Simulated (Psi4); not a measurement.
Psi4 was given this input:
```
memory 2 GB

molecule mol {
0 3
  C     1.182204   -0.187045    0.007617
  N    -0.136987    0.028125    0.449493
  C    -1.197139    0.183774   -0.355505
  H     1.537460    0.647190   -0.614808
  H     1.832214   -0.292396    0.876649
  H     1.345064   -2.170133   -1.368633
  H    -1.931252   -0.615643   -0.336592
  H    -1.646134    1.172049   -0.366423
}

set basis 6-31g**
set reference uhf
set stability_analysis follow
set scf_type pk

energy('scf')
print_variables()
```

Task: What does this run give for the dipole moment, nuclear repulsion energy, number of basis functions, <S^2>?

Result: 
| Property | Value |
|---|---|
| dipole moment | 0.88 D |
| nuclear repulsion energy | 68.2632 Eh |
| number of basis functions | 70 |
| <S^2> | 2.642 |

The molecule is triplet N-methylmethanimine with one C–H bond of the methyl group stretched to 2.2 times its length. <S^2> lies well above the 2 of a pure triplet, so this UHF state is strongly spin-contaminated. These values belong to the state on which the SCF converged, which isn't shown to be the lowest.
